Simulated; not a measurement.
One change: `C=C=C(F)CN` becomes `C=C=[C](F)[SnH3]`.

PBE0-D4/def2-TZVP geometries, multiplicity 1. Each molecule was computed in one conformer, which needn't be the lowest.

Elements past krypton have def2 core potentials.

```tsv
property	`C=C=C(F)CN`
HOMO energy (PBE/def2-TZVPP) / eV	-5.65
HOMO energy (B3LYP/def2-TZVPP) / eV	-6.95
HOMO–LUMO gap (PBE/def2-TZVPP) / eV	4.27
HOMO–LUMO gap (B3LYP/def2-TZVPP) / eV	6.37
LUMO energy (PBE0/def2-TZVPP) / eV	-0.34
size of the dipole moment (B3LYP/def2-TZVPP) / D	2.84
```

(1) What does the change do to each property? (An estimate is asked.)

## Answers

(1) The calculation gave: 
```csv
property,`C=C=[C](F)[SnH3]`,shift
HOMO energy (PBE/def2-TZVPP) / eV,-6.20,-0.55
HOMO energy (B3LYP/def2-TZVPP) / eV,-7.23,-0.28
HOMO–LUMO gap (PBE/def2-TZVPP) / eV,4.37,0.10
HOMO–LUMO gap (B3LYP/def2-TZVPP) / eV,6.12,-0.25
LUMO energy (PBE0/def2-TZVPP) / eV,-0.88,-0.54
size of the dipole moment (B3LYP/def2-TZVPP) / D,1.72,-1.12
```

With PBE0 the HOMO falls by 0.25 eV and the LUMO falls by 0.54 eV, so the gap narrows by about 0.29 eV. PBE moves the HOMO by -0.55 eV and ωB97M-V by -0.22 eV. Dipoles are sizes alone; their direction can turn.

B3LYP here is the variant with VWN-RPA as its local correlation; programs differ in this.

Positive LUMOs are unbound, so they and the gaps depend on the basis.

Wall times of runs on species here (10 to 12 atoms): PBE0-D4/def2-TZVPP single point (2 runs), 1.9 to 3 s each; wB97M-V/def2-TZVPP single point (2 runs), 4 to 13 s each; PBE0-D4/def2-TZVP relaxation (2 runs), 50 to 63 s each. They ran on 4 threads of AMD EPYC 9R45 or Arm Neoverse V1. The hosts were shared, so the times are rough. The program was a development build.
